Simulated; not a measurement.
The curium ion Cm+ inside a hard spherical wall (all orbitals vanish at R), configuration held at [Rn] 5f7 7s2 and not refilled when levels cross. Method: scalar-relativistic Kohn-Sham, LDA (Slater exchange, Perdew-Wang correlation), spin-polarised, spherical densities, point nucleus; open shells are filled with parallel spins first (spin-orbit coupling, left out, can overturn this in heavy ions); computed with a radial shooting solver on a logarithmic mesh with Libxc functionals. Eigenvalues in eV for spin up, with the zero of energy where the potential of the charges vanishes at infinity; a dash marks a level that is unbound or too diffuse for the functional's potential to be trusted. A positive occupied level is held by the wall or, in an anion where self-interaction has pushed it up, behind a barrier. The pressure on the wall is -dE/dV.

R (bohr)  E (hartree)  kinetic (hartree)    e(6s)    e(6p)    e(5f)    e(7s)  e(6d, empty)  e(7p, empty)  pressure (GPa)
free      -31210.4194          37484.212  -65.562  -34.927  -16.163  -10.975        -9.364        -6.082               0
12        -31210.4194          37484.212  -65.561  -34.926  -16.163  -10.975        -9.364        -6.075        0.000222
10        -31210.4192          37484.215  -65.549  -34.915  -16.151  -10.965        -9.354        -6.024         0.00657
8         -31210.4160          37484.251  -65.423  -34.793  -16.026  -10.847        -9.241        -5.648           0.173
3.5       -31208.9699          37491.465  -56.705  -26.495   -6.783    9.579         2.462        27.505             439
2         -31184.7988          37584.832   -2.155   41.351   49.254   193.50        99.720        252.11           35200
1.5       -31116.0363          37819.241   123.64   201.26   142.37   543.31        298.86        644.28          286000

Timing: 7 timed runs behind this took 0.49 to 0.62 s of wall time each (median 0.56 s), on one thread of Intel Xeon Platinum 8259CL. The hosts were shared, so the times are rough.
